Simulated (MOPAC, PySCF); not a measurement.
C₆H₁₈InN₃, SMILES `[N]([In]([N](C)C)[N](C)C)(C)C`, neutral singlet in the gas phase. 

Z-matrix (Å, degrees):
```
In
N 1 2.0323
C 2 1.4352 1 123.00
H 3 1.1011 2 111.42 1 -9.98
H 3 1.1108 4 107.09 2 122.57
H 3 1.1118 4 107.00 5 113.75
C 2 1.4352 3 113.68 4 179.80
H 7 1.1011 2 111.36 3 -177.75
H 7 1.1105 8 106.85 2 -122.02
H 7 1.1121 8 107.32 9 -113.77
N 1 2.0327 2 120.03 3 30.78
C 11 1.4352 1 122.69 2 13.07
H 12 1.1011 11 111.38 1 12.50
H 12 1.1105 13 106.84 11 -121.99
H 12 1.1121 13 107.32 14 -113.75
C 11 1.4353 12 113.67 13 -177.70
H 16 1.1011 11 111.42 12 179.79
H 16 1.1107 17 107.09 11 122.56
H 16 1.1119 17 107.01 18 113.75
N 1 2.0328 2 119.82 3 -156.49
C 20 1.4352 1 122.96 2 31.86
H 21 1.1011 20 111.44 1 -10.57
H 21 1.1107 22 107.09 20 122.55
H 21 1.1119 22 107.00 23 113.74
C 20 1.4352 21 113.67 22 179.61
H 25 1.1011 20 111.37 21 -177.70
H 25 1.1105 26 106.84 20 -121.97
H 25 1.1122 26 107.32 27 -113.76
```
Charge 0, multiplicity 1.

All levels are single points at this geometry (PBE0-D3(BJ)/def2-SVP); Pople sets use spherical d functions. Orbital energies aren't observables, and empty levels follow the basis.

M06-2X/6-31G* (LANL2DZ on In) in PySCF gives dipole (D) = 0.46.

Task: Estimate the dipole (D) from each of these levels: M06-2X/def2-TZVP in PySCF; PBE-D3(BJ)/def2-TZVP in PySCF; B3LYP/6-31G* (LANL2DZ on In) in PySCF; B3LYP/LANL2DZ in PySCF; BP86/6-31G* (LANL2DZ on In) in PySCF; PBE/6-31G* (LANL2DZ on In) in PySCF; SVWN5/6-31G* (LANL2DZ on In) in PySCF; HF/6-31G* (LANL2DZ on In) in PySCF; AM1 in MOPAC; PM3 in MOPAC; PM6 in MOPAC; PM7 in MOPAC.

Result: 
```
level                                  dipole (D)
-------------------------------------  ----------
M06-2X/def2-TZVP in PySCF                    0.42
PBE-D3(BJ)/def2-TZVP in PySCF                0.27
B3LYP/6-31G* (LANL2DZ on In) in PySCF        0.38
B3LYP/LANL2DZ in PySCF                       0.58
BP86/6-31G* (LANL2DZ on In) in PySCF         0.30
PBE/6-31G* (LANL2DZ on In) in PySCF          0.30
SVWN5/6-31G* (LANL2DZ on In) in PySCF        0.32
HF/6-31G* (LANL2DZ on In) in PySCF           0.59
AM1 in MOPAC                                 0.37
PM3 in MOPAC                                 0.25
PM6 in MOPAC                                 0.84
PM7 in MOPAC                                 0.74
```
